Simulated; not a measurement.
Consider the redistribution: `COB(F)[SiH2]F` + `[CH3][AlH][CH2]S` → `[CH3][AlH][CH2][SiH2]F` + `COB(F)S`.

Gas-phase electronic energies from the program, PBE0-D4/def2-TZVP geometries. CCSD(T)/CBS is the MP2 limit (def2-TZVPP, def2-QZVPP) plus CCSD(T) − MP2 in def2-TZVPP, frozen cores. This one scheme is used for every species. DFT in def2-TZVPP. B3LYP here is the variant with VWN-RPA as its local correlation; programs differ in this. Each species was taken in one conformer, which may not be the lowest. Close contacts that the SMILES don't draw, and that count in the energies: S···Al 2.50 Å in `[CH3][AlH][CH2]S`.

`COB(F)[SiH2]F`:

Cartesian coordinates in Å:
```
C 1.130 1.306 0.562
O 0.600 1.112 -0.737
B -0.232 0.130 -1.094
F -0.618 0.131 -2.373
Si -1.028 -1.396 -0.001
F -0.527 -1.388 1.532
H 0.801 0.535 1.261
H 2.219 1.293 0.495
H 0.811 2.284 0.923
H -0.644 -2.707 -0.586
H -2.511 -1.300 0.018
```

`[CH3][AlH][CH2]S`:

```xyz
11

C    -0.968   -0.225    1.638
Al    0.537   -0.198    0.394
C     0.457    0.948   -1.194
S    -0.109   -0.635   -1.981
H    -1.173   -1.235    2.004
H    -0.757    0.396    2.516
H    -1.884    0.159    1.181
H     1.896   -0.994    0.614
H    -0.400    1.616   -1.276
H     1.296    1.357   -1.751
H     1.104   -1.189   -2.145
```

`[CH3][AlH][CH2][SiH2]F`:

Cartesian coordinates in Å:
```
C -0.487 0.857 -2.113
Al -1.122 0.549 -0.296
C 0.144 0.345 1.186
Si 0.971 -1.291 1.320
F 2.006 -1.336 2.547
H -0.966 1.734 -2.560
H 0.595 0.993 -2.173
H -0.750 0.008 -2.754
H -2.678 0.458 0.017
H -0.379 0.553 2.126
H 0.928 1.101 1.049
H -0.016 -2.376 1.558
H 1.753 -1.595 0.093
```

`COB(F)S`:

Z-matrix (Å, degrees):
```
C
O 1 1.418
H 1 1.091 2 108.6
H 1 1.091 2 111.8 3 120.8
H 1 1.091 2 108.5 3 -118.3
B 2 1.343 1 122.5 3 -119.2
S 6 1.813 2 121.4 1 179.9
F 6 1.334 2 121.6 1 -0.1
H 7 1.342 6 94.4 2 0.0
```

```json
{"species": "`COB(F)[SiH2]F`", "B3LYP energy (Eh)": "-630.70718"}
{"species": "`[CH3][AlH][CH2]S`", "B3LYP energy (Eh)": "-721.14774"}
{"species": "`[CH3][AlH][CH2][SiH2]F`", "B3LYP energy (Eh)": "-713.01444"}
{"species": "`COB(F)S`", "B3LYP energy (Eh)": "-638.89568"}
```

(1) Work out ΔE.

Largest T1 diagnostic among the species: 0.013.

Results:

(1) ΔE = (-713.01444) + (-638.89568) − (-630.70718) − (-721.14774) = -0.05520 Eh = -144.9 kJ/mol. CCSD(T)/CBS gives -147.2 kJ/mol.

In def2-TZVPP, CCSD(T) changes the Hartree–Fock value by +17.0 kJ/mol (the triples alone add +3.5 kJ/mol) and MP2 changes it by +9.7 kJ/mol. From PBE to PBE0 (25 % exact exchange), in def2-TZVPP and without D4, ΔE moves by −9.5 kJ/mol.

Wall-clock times of runs on species here (9 to 13 atoms): PBE0-D4/def2-TZVPP single point (4 runs), 3 to 5 s each on 2 to 4 threads; CCSD(T)/def2-QZVPP single point, 20 s on one NVIDIA H100 GPU, with 2 threads; MP2/def2-QZVPP single point (3 runs), 34 to 39 s each on 2 to 4 threads; PBE0-D4/def2-TZVP relaxation (4 runs), 14 to 76 s each on 2 to 4 threads, plus one NVIDIA H100 GPU for one of the runs; PBE0-D4/def2-TZVP vibrational analysis, 3.6 min on 2 threads; CCSD(T)/def2-TZVPP single point (4 runs), 4 s to 8 min each on 2 to 4 threads, plus one NVIDIA H100 GPU for one of the runs. They ran on AMD EPYC 7R13 or Arm Neoverse V1. The hosts and some GPUs were shared, so the times are rough. The program was a development build.
